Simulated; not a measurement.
Kinetic energies: the exact non-interacting value of the Kohn-Sham orbitals and orbital-free approximations, in hartree. Species: Ge4+ [Ar] 3d10; Sr+ [Kr] 5s1; Ge3+ [Ar] 3d10 4s1. All-electron calculation, non-relativistic Kohn-Sham, exchange-only B88, spin-polarised, spherical densities, point nucleus. Program: a radial shooting solver on a logarithmic mesh with Libxc functionals. Every spin shell is full or empty, so the densities are truly spherical. Functionals are evaluated on that one density, not self-consistently.

functional	Ge4+	Sr+	Ge3+
exact	2071.83	3131.40	2073.50
Thomas-Fermi	1943.7	2951.0	1945.3
von Weizsacker	1002.3	1425.5	1002.2
TF + vW/5	2144.1	3236.1	2145.7
LC94	2070.7	3133.1	2072.4
APBEK	2072.4	3135.4	2074.1
Perdew 92	2055.2	3109.7	2056.9
Thakkar	2060.9	3116.2	2062.6
Pearson	2046.5	3099.3	2048.3
PG1	2447.3	3658.6	2448.4
DePristo-Kress	2068.6	3129.4	2070.4
Ernzerhof	2063.0	3119.7	2064.5

Timing: 3 timed runs behind this took 0.23 to 0.28 s of wall time each, on one thread (processor not recorded).
